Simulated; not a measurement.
Reaction (substitution at a C–B bond): `BC#CN` + NH₃ → `NC#CN` + BH₃

Gas-phase electronic energies from the program, PBE0-D4/def2-TZVP geometries. CBS: MP2 limit from def2 TZ/QZ plus the TZ coupled-cluster correction, frozen cores. This one scheme is used for every species. Functionals use def2-TZVPP. HSE06 is defined as in plane-wave codes. One conformer a species, not always the lowest.

CCSD(T)/CBS gives +161.2 kJ/mol.

**Question.** Another level gave +153.7 kJ/mol. Which?
A. HSE06-D4/def2-TZVPP
B. SCS-MP2/def2-TZVPP
C. PBE-D4/def2-TZVPP
D. r2SCAN/def2-TZVPP

**Answer.** B. SCS-MP2/def2-TZVPP 153.7, r2SCAN 173.8, HSE06-D4 162.1, PBE-D4 169.3 kJ/mol.

**Question.** What do rigid-rotor, harmonic-oscillator terms from PBE0-D4/def2-TZVP frequencies (298.15 K, 1 bar) make of the CCSD(T)/CBS value? (Best estimate.)

**Answer.** The calculation gave: ΔZPE = -5.8 kJ/mol, ΔH = +155.0 kJ/mol, ΔS = -8 J/(mol·K), ΔG = +157.3 kJ/mol.

Largest T1 diagnostic among the species: 0.015.

In def2-TZVPP, CCSD(T) changes the Hartree–Fock value by +14.8 kJ/mol (the triples alone add +4.2 kJ/mol) and MP2 changes it by +14.5 kJ/mol. At CCSD(T), def2-SVP lies −13.4 kJ/mol from the extrapolated value and def2-TZVPP −1.6 kJ/mol. Leaving LDA and LC-ωPBE aside and taking each functional with its dispersion term where it has one, the values, not all of them listed here, spread over 29.3 kJ/mol, from ωB97X-V to B97M-V.

CCSD(T)/CBS has its own doubt, a few kJ/mol and more with outer-core shells, so smaller differences from it don't rank the levels.

Wall times of runs on species here (4 to 8 atoms): HSE06-D4/def2-TZVPP single point, 0.45 s; PBE-D4/def2-TZVPP single point (4 runs), 0.65 to 1.6 s each; wB97X-V/def2-TZVPP single point (4 runs), 1.3 to 4.8 s each; PBE0-D4/def2-TZVP vibrational analysis (4 runs), 3.5 to 62 s each. They ran on 2 threads of AMD EPYC 7R13 or Arm Neoverse V2 (where recorded). Some hosts were shared with other jobs. The program was a development build.
